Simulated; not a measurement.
Reactions of CH8S2Si2 (`CSS[SiH2][SiH3]`).

Gas-phase electronic energies from the program, PBE0-D4/def2-TZVP geometries. CCSD(T)/CBS is the MP2 limit (def2-TZVPP, def2-QZVPP) plus CCSD(T) − MP2 in def2-TZVPP, frozen cores. This one scheme is used for every species. Functionals use def2-TZVPP. def2 core potentials past Kr. For Ga, I outer-core shells are correlated without core-valence functions, which leaves a few kJ/mol of doubt a bond. Scalar relativity is left out up to krypton. One conformer a species, not always the lowest.

| reaction | CCSD(T)/CBS(def2) (kJ/mol) |
| --- | --- |
| `CSS[SiH2][SiH3]` + `OBCl` → `[SiH3][SiH2]OBCl` + `CSS` | ? |
| `CSS[SiH2][SiH3]` + `BC(=C)CC` → `BC(=C)[SiH2][SiH3]` + `CCSSC` | 62 |
| `CSS[SiH2][SiH3]` + `O[SiH3]` → `[SiH3]O[SiH2][SiH3]` + `CSS` | ? |
| `CSS[SiH2][SiH3]` + `CC(Cl)I` → `[SiH3]C(Cl)I` + `C[SiH2]SSC` | ? |
| `CSS[SiH2][SiH3]` + `C=C=CC` → `C[SiH2]SSC` + `C=C=C[SiH3]` | -49 |
| `CSS[SiH2][SiH3]` + `CNC(O)O` → `OC(O)N[SiH3]` + `C[SiH2]SSC` | -119 |
| `CSS[SiH2][SiH3]` + `[OH][Ga]([Cl])[Cl]` → `[SiH3][O][Ga]([Cl])[Cl]` + `CSS[SiH3]` | -93 |
| `CSS[SiH2][SiH3]` + `C=C(C)Cl` → `C=C(Cl)[SiH2][SiH3]` + `CSSC` | 74 |
| `CSS[SiH2][SiH3]` + `BN([SiH3])[SiH2]Cl` → `CSS[SiH3]` + `BN([SiH2][SiH3])[SiH2]Cl` | 5 |
| `CSS[SiH2][SiH3]` + `[AlH2][SH]` → `[AlH2][S][SiH3]` + `CSS[SiH3]` | -56 |

Fill in the missing values. (An estimate is asked.)

The program gave: `CSS[SiH2][SiH3]` + `OBCl` → `[SiH3][SiH2]OBCl` + `CSS`: -13.1 kJ/mol; `CSS[SiH2][SiH3]` + `O[SiH3]` → `[SiH3]O[SiH2][SiH3]` + `CSS`: -35.2 kJ/mol; `CSS[SiH2][SiH3]` + `CC(Cl)I` → `[SiH3]C(Cl)I` + `C[SiH2]SSC`: -27.6 kJ/mol.

Largest T1 diagnostic: 0.013, for `[SiH3][SiH2]OBCl`.

Wall times of runs on species here (5 to 15 atoms): PBE0-D4/def2-TZVPP single point (26 runs), 0.95 to 9.5 s each on 2 to 4 threads, plus one NVIDIA H100 GPU for 2 of the runs; CCSD(T)/def2-QZVPP single point (2 runs), 59 s to 4.8 min each on 2 threads. They ran on various AMD EPYC, Arm Neoverse and Intel Xeon processors (where recorded). Some hosts and some GPUs were shared, so the times are rough. The program was a development build.
